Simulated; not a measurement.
Results of a calculation; reference values are marked as such.
The radium ion Ra+ inside a hard spherical wall (all orbitals vanish at R), configuration held at [Rn] 7s1 and not refilled when levels cross. Code: a radial shooting solver on a logarithmic mesh with Libxc functionals. Model: scalar-relativistic Kohn-Sham, PBEsol, spin-polarised, spherical densities, finite nucleus; open shells are filled with parallel spins first (spin-orbit coupling, left out, can overturn this in heavy ions); Fermi nuclear charge, rms radius 5.7211 fm. Eigenvalues in eV for spin up, with the zero of energy where the potential of the charges vanishes at infinity; a dash marks a level that is unbound or too diffuse for the functional's potential to be trusted. A positive occupied level is held by the wall or, in an anion where self-interaction has pushed it up, behind a barrier. The pressure on the wall is -dE/dV.

[
 {"R (bohr)": "free", "E (hartree)": "-24956.4637", "kinetic (hartree)": "28817.353", "e(5d)": "-74.914", "e(6s)": "-40.675", "e(6p)": "-22.284", "e(7s)": "-8.033", "e(6d, empty)": "-6.387", "e(7p, empty)": "-4.853", "pressure (GPa)": "0"},
 {"R (bohr)": "15", "E (hartree)": "-24956.4637", "kinetic (hartree)": "28817.353", "e(5d)": "-74.913", "e(6s)": "-40.674", "e(6p)": "-22.284", "e(7s)": "-8.033", "e(6d, empty)": "-6.387", "e(7p, empty)": "-4.850", "pressure (GPa)": "< 0.0001"},
 {"R (bohr)": "12", "E (hartree)": "-24956.4637", "kinetic (hartree)": "28817.354", "e(5d)": "-74.908", "e(6s)": "-40.669", "e(6p)": "-22.279", "e(7s)": "-8.028", "e(6d, empty)": "-6.382", "e(7p, empty)": "-4.812", "pressure (GPa)": "0.00151"},
 {"R (bohr)": "10", "E (hartree)": "-24956.4629", "kinetic (hartree)": "28817.363", "e(5d)": "-74.866", "e(6s)": "-40.629", "e(6p)": "-22.241", "e(7s)": "-7.988", "e(6d, empty)": "-6.344", "e(7p, empty)": "-4.635", "pressure (GPa)": "0.0233"},
 {"R (bohr)": "8", "E (hartree)": "-24956.4557", "kinetic (hartree)": "28817.419", "e(5d)": "-74.650", "e(6s)": "-40.422", "e(6p)": "-22.050", "e(7s)": "-7.697", "e(6d, empty)": "-6.119", "e(7p, empty)": "-3.802", "pressure (GPa)": "0.317"},
 {"R (bohr)": "7", "E (hartree)": "-24956.4405", "kinetic (hartree)": "28817.513", "e(5d)": "-74.360", "e(6s)": "-40.150", "e(6p)": "-21.803", "e(7s)": "-7.163", "e(6d, empty)": "-5.765", "e(7p, empty)": "-2.586", "pressure (GPa)": "1.17"},
 {"R (bohr)": "5", "E (hartree)": "-24956.2544", "kinetic (hartree)": "28818.478", "e(5d)": "-72.413", "e(6s)": "-38.463", "e(6p)": "-20.247", "e(7s)": "-1.973", "e(6d, empty)": "-2.862", "e(7p, empty)": "6.499", "pressure (GPa)": "23.6"},
 {"R (bohr)": "4", "E (hartree)": "-24955.6843", "kinetic (hartree)": "28821.261", "e(5d)": "-68.428", "e(6s)": "-35.257", "e(6p)": "-16.857", "e(7s)": "9.881", "e(6d, empty)": "3.341", "e(7p, empty)": "23.598", "pressure (GPa)": "164"}
]

Timing: 8 timed runs behind this took 0.29 to 0.33 s of wall time each (median 0.31 s), on one thread (processor not recorded).
